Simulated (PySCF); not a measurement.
# Basis set benchmark on one molecule

Molecule: SMILES [N+](CCCC)(=O)[O-], C₄H₉NO₂.

Geometry:
```tsv
atom	x (Å)	y (Å)	z (Å)
C1	-1.695	0.438	0.613
C2	-0.831	-0.791	0.374
C3	0.101	-0.688	-0.831
C4	1.055	0.495	-0.799
N5	1.907	0.424	0.426
O6	1.671	1.208	1.317
O7	2.751	-0.441	0.452
H8	-2.253	0.723	-0.295
H9	-1.089	1.301	0.927
H10	-2.431	0.253	1.409
H11	-0.235	-1.004	1.278
H12	-1.470	-1.678	0.229
H13	0.699	-1.609	-0.924
H14	-0.488	-0.598	-1.760
H15	0.538	1.461	-0.758
H16	1.746	0.470	-1.652
```

Geometry PBE0-D3(BJ)/def2-SVP throughout; GIAO in PySCF 2.14, gas phase, one conformer, non-relativistic; equivalent atoms averaged; functional PBE0.

Reference values (measured; solution, not stated per compound (mostly CDCl3 or CCl4); Pretsch, Buehlmann, Badertscher, Structure Determination of Organic Compounds, 4th ed. (2009)): δ(H15/H16) = 4.47 ppm, δ(H13/H14) = 2.07 ppm, δ(H11/H12) = 1.50 ppm, δ(H8/H9/H10) = 1.07 ppm. Computed shifts are taken against TMS, calculated as an isolated molecule at each level.

**Question.** How do the basis sets pcSseg-0, cc-pVDZ, def2-SVP, aug-cc-pVDZ, def2-TZVP perform against the reference? Times are CPU seconds on 1 thread of an Arm Neoverse N1, shared host.

**Answer.** 
```csv
basis set,functions,H15/H16,H13/H14,H11/H12,H8/H9/H10,mean abs. error H,core-s
pcSseg-0,81,4.68,2.04,1.30,1.17,0.13,11
cc-pVDZ,143,4.03,1.77,1.33,0.99,0.25,24
def2-SVP,143,3.92,1.66,1.18,0.92,0.36,22
aug-cc-pVDZ,242,4.42,2.03,1.45,1.11,0.04,53
def2-TZVP,271,4.27,1.92,1.39,1.04,0.12,64
```

For 1H the closest is aug-cc-pVDZ (0.04 ppm) and the furthest def2-SVP (0.36 ppm). Where a smaller basis beats a larger one, errors probably cancel. One molecule is a small sample, and vibrational and solvent effects are absent from the calculation.

A small basis that lands close on one nucleus may do so by chance; judge by the trend and by all nuclei.
